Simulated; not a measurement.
Sm4+, 58 electrons, occupied as [Xe] 4f3.5 6s0.5 (fractional occupations, a model configuration).

All-electron calculation, scalar-relativistic Kohn-Sham, HCTH/407, spin-polarised, spherical densities, finite nucleus; open shells are filled with parallel spins first (spin-orbit coupling, left out, can overturn this in heavy ions); Fermi nuclear charge, rms radius 5.0819 fm. Program: a radial shooting solver on a logarithmic mesh with Libxc functionals.

Energy parts (eV):
part                      energy
total                 -283796.77
kinetic                303300.68
electron-nucleus      -687453.79
Hartree                106877.06
exchange-correlation    -6520.71

Orbitals (lengths in bohr, moments of r in powers of bohr):
orbital  occ.  eigenvalue (eV)      <r>
1s up       1        -46718.02  0.02275
1s down     1        -46718.01  0.02275
2s up       1        -7693.329  0.09703
2s down     1        -7693.277  0.09703
2p up       3        -6873.068  0.08547
2p down     3        -6873.029  0.08547
3s up       1        -1736.942   0.2550
3s down     1        -1735.331   0.2548
3p up       3        -1480.276   0.2533
3p down     3        -1478.668   0.2531
3d up       5        -1132.277   0.2308
3d down     5        -1131.037   0.2306
4s up       1        -395.0327   0.5760
4s down     1        -391.2803   0.5759
4p up       3        -310.0274   0.6081
4p down     3        -306.2874   0.6081
4d up       5        -190.4733   0.6586
4d down     5        -186.7286   0.6591
4f up     3.5         -60.3508   0.8110
4f down     0         -56.8217   0.8252
5s up       1         -92.2366    1.317
5s down     1         -90.3124    1.332
5p up       3         -69.2301    1.483
5p down     3         -67.8480    1.505
5d up       0         -39.5861    1.912
5d down     0         -39.1968    1.960
6s up     0.5         -32.4222    2.867
6s down     0         -32.8160    2.714
6p up       0         -26.1320    3.323
6p down     0         -25.5630    2.879

The highest occupied level is 6s up at -32.422 eV. The configuration is held as typed, so some empty levels lie below it. The electron density at the nucleus is 5.562e+05 e/bohr^3 (large components only). Spin moment in Bohr magnetons: 4. The spin density at the nucleus is 34.45 e/bohr^3 (1s 0.11, 2s -0.55, 3s -10.06, 4s 1.89, 5s 10.88, 6s 32.17).

Time and hardware: the run behind this took 0.31 s on one thread (processor not recorded).
